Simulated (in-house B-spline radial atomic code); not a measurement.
Orbital energies and mean radii along the 101-electron series, configuration 1s2 2s2 2p6 3s2 3p6 3d10 4s2 4p6 4d10 4f14 5s2 5p6 5d10 5f14 6s2 6p6 6d3/2(1). The effective charge is n√(-2ε), a non-relativistic measure. Computed with an all-electron radial atomic-structure program (B-spline basis): Dirac-Hartree-Fock, jj configuration that fills j = l - 1/2 first, finite nuclei.

For ions that NIST doesn't list, the configuration is carried over from the isoelectronic series.

```tsv
ion	Z	energy of 5f7/2 (Eh)	mean radius of 5f7/2 (bohr)	energy of 6s1/2 (Eh)	mean radius of 6s1/2 (bohr)	energy of 6p3/2 (Eh)	mean radius of 6p3/2 (bohr)	energy of 6d3/2 (Eh)	mean radius of 6d3/2 (bohr)	effective charge of 5f7/2
Db4+	105	-2.636	0.89646	-5.0411	1.1222	-2.8582	1.4453	-1.6131	1.9167	11.48
Sg5+	106	-3.4321	0.85917	-5.8534	1.0884	-3.4983	1.3891	-2.1502	1.7726	13.1
Bh6+	107	-4.2864	0.82634	-6.7191	1.0561	-4.1806	1.338	-2.7303	1.6601	14.64
Hs7+	108	-5.1955	0.79702	-7.6359	1.0254	-4.9029	1.2913	-3.3511	1.5678	16.118
Mt8+	109	-6.1571	0.7705	-8.6017	0.99625	-5.6635	1.2485	-4.0109	1.4897	17.546
Ds9+	110	-7.1693	0.74632	-9.6162	0.96855	-6.4612	1.2091	-4.7085	1.4221	18.933
Rg10+	111	-8.2304	0.7241	-10.679	0.9422	-7.2951	1.1726	-5.4429	1.3626	20.286
Cn11+	112	-9.3395	0.70356	-11.79	0.91713	-8.1645	1.1386	-6.2132	1.3095	21.61
Fl13+	114	-11.697	0.66668	-14.155	0.87043	-10.008	1.0773	-7.8592	1.2182	24.184
Mc14+	115	-12.944	0.65	-15.41	0.84862	-10.98	1.0495	-8.7339	1.1783	25.44
Lv15+	116	-14.236	0.63433	-16.713	0.82777	-11.987	1.0233	-9.6424	1.1417	26.679
Ts16+	117	-15.571	0.61957	-18.066	0.80777	-13.026	0.99862	-10.584	1.1077	27.903
Og17+	118	-16.95	0.60561	-19.468	0.78859	-14.099	0.97525	-11.56	1.0762	29.112
```

How does the screening of 5f7/2 change?

Z less the effective charge goes from 93.52 at Z = 105 to 88.89 at Z = 118.

Timing: 13 timed runs behind this took 1.1 to 2 s of wall time each (median 1.7 s), on one thread (processor not recorded).
